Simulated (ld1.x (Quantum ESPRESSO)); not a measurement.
# Ho: PAW pseudisation with LDA (PZ), scalar-relativistic reference atom.

ld1.x (Quantum ESPRESSO) 7.5 was run on this input:

```
&input
   title='Ho', zed=67., rel=1, dft='PZ', iswitch=3,
   config='[Xe] 4f10 5d1 6s1.5 6p0.5',
   nld=3, rlderiv=3.80, eminld=-2.0, emaxld=5.0, deld=0.02
 /
 &inputp
   pseudotype=3, lpaw=.true., tm=.true., lloc=-2, rcloc=2.00,
   nlcc=.true., new_core_ps=.true., rcore=1.20,
   which_augfun='PSQ', rmatch_augfun_nc=.true.,
   file_pseudopw='Ho.UPF', file_wfcaegen='ae.wfc', file_wfcncgen='nc.wfc', file_beta='beta', file_chi='chi', file_wfcusgen='us.wfc'
 /
6
6S  1  0   1.50   0.00  2.10  2.90  0.0
6S  1  0   0.00   2.70  2.10  2.90  0.0
6P  2  1   0.50   0.00  2.70  3.50  0.0
6P  2  1   0.00   1.10  2.70  3.50  0.0
5D  3  2   1.00   0.00  1.75  2.20  0.0
5D  3  2   0.00   1.00  1.75  2.20  0.0
 &test
   configts(1)='5d1 6s1.5 6p0.5'
 /
```

Command:

```bash
ld1.x < Ho.in > Ho.out
```

The program printed (shortened: banner, matrices, multipoles, cross overlaps and the repeated all-electron block are left out):

```
[... start of the log left out ...]
      Wfc-us  5D rcutus= 2.215  Estimated cut-off energy=    22.89 Ry
      Wfc-us  5D rcutus= 2.215  Estimated cut-off energy=    27.43 Ry

     Required augmentation: PSQ   radius:    3.500000

     Q pseudized with Bessel functions
     Expected ecutrho=     160.9596 due to l1=  2   l2=  2

     Estimated PAW energy = -524.639050 Ryd

     ------------------- End of pseudopotential generation -------------------

     Computing logarithmic derivative in   3.81552

       Warning: n=1, l=0 expected 0 nodes, found 1
       Setting wfc to zero for this iteration
       (This warning will only be printed once per wavefunction)

       Zero norm: self consistency problem; state:  2 (l=  0, j=0.0)
       Zero norm: self consistency problem; state:  2 (l=  0, j=0.0)

       Warning: n=2, l=1 expected 0 nodes, found 1
       Setting wfc to zero for this iteration
       (This warning will only be printed once per wavefunction)

       Zero norm: self consistency problem; state:  2 (l=  0, j=0.0)
       Zero norm: self consistency problem; state:  2 (l=  0, j=0.0)

 %%%%%%%%%%%%%%%%%%%%%%%%%%%%%%%%%%%%%%%%%%%%%%%%%%%%%%%%%%%%%%%%%%%%%%%%%%%%%%
     Error in routine new_paw_hamiltonian (1):
     negative rho
 %%%%%%%%%%%%%%%%%%%%%%%%%%%%%%%%%%%%%%%%%%%%%%%%%%%%%%%%%%%%%%%%%%%%%%%%%%%%%%

     stopping ...
```

The run stopped because the pseudo-density turned negative during the self-consistent test, most likely because a state had been found with a wrong node count and its wave set to zero before.

The run took about 0.86 s on one core of a shared server CPU.
